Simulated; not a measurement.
Neutral flerovium inside a hard spherical wall (all orbitals vanish at R), configuration held at [Rn] 5f14 6d10 7s2 7p2 and not refilled when levels cross. All-electron calculation, scalar-relativistic Kohn-Sham, r2SCAN, spin-polarised, spherical densities, finite nucleus; open shells are filled with parallel spins first (spin-orbit coupling, left out, can overturn this in heavy ions); meta-GGA in the generalised Kohn-Sham scheme; Fermi nuclear charge, rms radius 6.1 fm (estimated from 0.836 A^(1/3) + 0.57 fm). Program: a radial shooting solver on a logarithmic mesh with Libxc functionals. Eigenvalues in eV for spin up, with the zero of energy where the potential of the charges vanishes at infinity; a dash marks a level that is unbound or too diffuse for the functional's potential to be trusted. A positive occupied level is held by the wall or, in an anion where self-interaction has pushed it up, behind a barrier. The pressure on the wall is -dE/dV.

| R (bohr) | E (hartree) | kinetic (hartree) | e(6p) | e(6d) | e(7s) | e(7p) | e(7d, empty) | e(6f, empty) | pressure (GPa) |
|---|---|---|---|---|---|---|---|---|---|
| free | -49237.3133 | 66244.503 | -79.158 | -17.661 | -16.318 | -3.859 | - | - | 0 |
| 20 | -49237.3133 | 66244.503 | -79.158 | -17.661 | -16.318 | -3.859 | - | - | < 0.0001 |
| 10 | -49237.3124 | 66244.511 | -79.085 | -17.589 | -16.255 | -3.802 | 2.433 | 5.268 | 0.0223 |
| 8 | -49237.3061 | 66244.552 | -78.798 | -17.310 | -16.020 | -3.547 | 3.897 | 7.637 | 0.271 |
| 7 | -49237.2933 | 66244.625 | -78.416 | -16.945 | -15.721 | -3.155 | 5.406 | 9.457 | 0.994 |
| 6 | -49237.2563 | 66244.817 | -77.681 | -16.255 | -15.158 | -2.261 | 8.163 | 12.112 | 4.01 |
| 5 | -49237.1373 | 66245.422 | -76.147 | -14.855 | -13.954 | -0.042 | 13.763 | 16.376 | 19.8 |
| 1.5 | -49133.0589 | 66635.251 | 88.821 | 190.38 | 332.33 | 464.40 | 590.51 | 311.24 | 327000 |

Timing: 8 timed runs behind this took 0.26 to 0.32 s of wall time each (median 0.29 s), on one thread (processor not recorded).
